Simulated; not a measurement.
The numbers below are computed, except where a source is named.
Species: neutral silver. Configuration: [Kr] 4d10 5s0.75 6s0.25 (fractional occupations, a model configuration).

Code: a radial shooting solver on a logarithmic mesh with Libxc functionals. Model: Dirac Kohn-Sham, PBEsol, spin-unpolarised, spherical densities, finite nucleus; Fermi nuclear charge, rms radius 4.5454 fm.

Energy parts (Ry):
part                        energy
total                 -10629.11401
kinetic                11122.32469
electron-nucleus      -25778.32164
Hartree                 4320.55570
exchange-correlation    -293.67276

Orbitals (lengths in bohr, moments of r in powers of bohr):
| orbital | occ. | eigenvalue (Ry) | <r> |
|---|---|---|---|
| 1s1/2 | 2 | -1859.622 | 0.03112 |
| 2s1/2 | 2 | -273.8302 | 0.1346 |
| 2p1/2 | 2 | -254.5224 | 0.1141 |
| 2p3/2 | 4 | -241.6472 | 0.1192 |
| 3s1/2 | 2 | -50.26017 | 0.3685 |
| 3p1/2 | 2 | -42.57783 | 0.3602 |
| 3p3/2 | 4 | -40.30553 | 0.3711 |
| 3d3/2 | 4 | -26.69022 | 0.3439 |
| 3d5/2 | 6 | -26.23244 | 0.3474 |
| 4s1/2 | 2 | -7.06917 | 0.9120 |
| 4p1/2 | 2 | -4.65160 | 0.9796 |
| 4p3/2 | 4 | -4.27632 | 1.012 |
| 4d3/2 | 4 | -0.66658 | 1.397 |
| 4d5/2 | 6 | -0.62542 | 1.422 |
| 5s1/2 | 0.75 | -0.39705 | 3.046 |
| 6s1/2 | 0.25 | -0.04813 | 12.00 |

The highest occupied level is 6s1/2 at -0.655 eV. Summed over all electrons, <r^2> = 84.66 bohr^2, which gives a Langevin (diamagnetic) susceptibility term of -67.1 x 10^-6 cm^3/mol.

The run behind this needed 0.21 s of wall time on one thread (processor not recorded).
